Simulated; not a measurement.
Hs9+, 99 electrons, occupied as [Rn] 5f13 (the NIST ground configuration). Method: non-relativistic Kohn-Sham, revTPSS, spin-polarised, spherical densities, point nucleus; open shells are filled with parallel spins first (spin-orbit coupling, left out, can overturn this in heavy ions); meta-GGA in the generalised Kohn-Sham scheme; relativity is left out, which matters for an element this heavy; computed with a radial shooting solver on a logarithmic mesh with Libxc functionals.

Normalised radial functions P(r) = r R(r), r in bohr:

```
   r/bohr * 6s down, o 6p up (the largest magnitude, 1.1, reaches the edge; | marks zero, & curves that meet)
0.0006267                             o*
0.0008358                             o*
 0.001124                             o*
 0.001499                             o *
 0.002015                             o *
 0.002688                             o *
 0.003613                             o  *
 0.004819                             |o *
 0.006479                             |o  *
 0.008642                             | o*
  0.01162                             |  &
   0.0155                             |*  o
  0.02083                           * |    o
  0.02779                         *   |    o
  0.03736                       *     |    o
  0.04983                         *   | o
    0.067                          o  |*
  0.08936                      o      |      *
   0.1201                       o     |      *
   0.1602                            *| o
   0.2154                   *         |         o
   0.2873                      *      |     o
   0.3863                     o       |        *
   0.5152              o              |              *
   0.6927                            &|
   0.9239       *                     |                  o
    1.242  *                          |                          o
    1.657             *               |                 o
    2.228                        *    |      o
    2.971                            *|o
    3.994                             &
```

6s down: eigenvalue -183.93 eV, 5 radial nodes at r = 0.0177, 0.0648, 0.157, 0.329, 0.681 bohr, <r> = 1.20 bohr, 90 % of the charge inside 1.67 bohr. 6p up: eigenvalue -159.15 eV, 4 radial nodes at r = 0.0551, 0.149, 0.329, 0.703 bohr, <r> = 1.27 bohr, 90 % of the charge inside 1.78 bohr.

Timing: the calculation behind this needed 0.29 s on one thread (processor not recorded).
